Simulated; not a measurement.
Q: The mean radii <r> (bohr) of the occupied orbitals of an atom or ion are listed with their occupations. Method: Dirac Kohn-Sham, PBEsol, spin-unpolarised, spherical densities, point nucleus; computed with a radial shooting solver on a logarithmic mesh with Libxc functionals.

| orbital | occ. | <r> |
|---|---|---|
| 1s1/2 | 2 | 0.01553 |
| 2s1/2 | 2 | 0.06466 |
| 2p1/2 | 2 | 0.05292 |
| 2p3/2 | 4 | 0.06209 |
| 3s1/2 | 2 | 0.1681 |
| 3p1/2 | 2 | 0.1587 |
| 3p3/2 | 4 | 0.1754 |
| 3d3/2 | 4 | 0.1521 |
| 3d5/2 | 6 | 0.1572 |
| 4s1/2 | 2 | 0.3699 |
| 4p1/2 | 2 | 0.3705 |
| 4p3/2 | 4 | 0.4054 |
| 4d3/2 | 4 | 0.4080 |
| 4d5/2 | 6 | 0.4190 |
| 4f5/2 | 6 | 0.4261 |
| 5s1/2 | 2 | 0.8097 |
| 4f7/2 | 8 | 0.4322 |
| 5p1/2 | 2 | 0.8590 |
| 5p3/2 | 4 | 0.9466 |
| 5d3/2 | 4 | 1.148 |
| 5d5/2 | 6 | 1.187 |
| 6s1/2 | 2 | 1.974 |
| 6p1/2 | 0.666667 | 2.299 |
| 6p3/2 | 1.33333 | 2.554 |
| 7f5/2 | 0.428571 | 19.53 |
| 7f7/2 | 0.571429 | 19.51 |

Name the element and its charge. Open shells, if any, are shared by 2j + 1.

A: Z = 84, polonium, charge +1: Po+ in [Hg] 6p2 7f1. The 1s radius gives Z: for a bare nucleus <r> = (2 gamma + 1)/(2Z) with gamma = sqrt(1 - (Z/c)^2), 0.01536 bohr for Z = 84, and screening makes it slightly larger (0.01553 here). The occupations add up to 83, and the charge is Z minus that.

Time and hardware: the calculation behind this took 0.37 s (wall time) on one thread (processor not recorded).
